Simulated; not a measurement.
Reactions of `NB(N)O`.

Gas-phase electronic energies from the program, PBE0-D4/def2-TZVP geometries. CCSD(T)/CBS adds triple-zeta CCSD(T) − MP2 to the extrapolated MP2 energy (def2 sets, frozen cores). This one scheme is used for every species. DFT in def2-TZVPP. def2 core potentials past Kr. For Se, Te outer-core shells are correlated without core-valence functions, which leaves a few kJ/mol of doubt a bond. Scalar relativity is left out up to krypton. Each species was taken in one conformer, which may not be the lowest.

```tsv
reaction	CCSD/CBS(def2) (kcal/mol)	PBE0-D4 (kcal/mol)	CCSD(T)/CBS(def2) (kcal/mol)
`NB(N)O` + HCl → `NB(N)Cl` + H₂O	2.7	1.7	2.2
`NB(N)O` + `NCF` → `NB(O)NCF` + NH₃	0.0	-0.1	-0.5
`NB(N)O` + NH₃ → `NB(N)N` + H₂O	7.8	7.9	7.7
`NB(N)O` + H₂O → `NB(O)O` + NH₃	-8.4	-8.6	-8.4
`NB(N)O` + `C=N` → `C=NB(N)O` + NH₃	7.0	6.2	6.6
`NB(N)O` + H₂Se → `NB(O)[SeH]` + NH₃	7.5	6.8	6.7
`NB(N)O` + H₂ → `NBN` + H₂O	17.4	17.5	17.7
`NB(N)O` + H₂Te → `NB(O)[TeH]` + NH₃	9.8	9.3	8.7
`NB(N)O` + H₂S → `NB(N)S` + H₂O	11.6	10.2	10.7
`NB(N)O` + `C1=CC1` → `NB(O)C1C=C1` + NH₃	17.7	17.4	16.8
```

Largest T1 diagnostic: 0.012, for `C=NB(N)O`.

Wall times of runs on species here (2 to 12 atoms): PBE0-D4/def2-TZVPP single point (21 runs), 0.05 to 4.3 s each; PBE0-D4/def2-TZVP vibrational analysis (20 runs), 0.15 s to 2.7 min each. They ran on 2 to 4 threads of various AMD EPYC, Arm Neoverse and Intel Xeon processors (where recorded). Some hosts were shared with other jobs. The program was a development build.
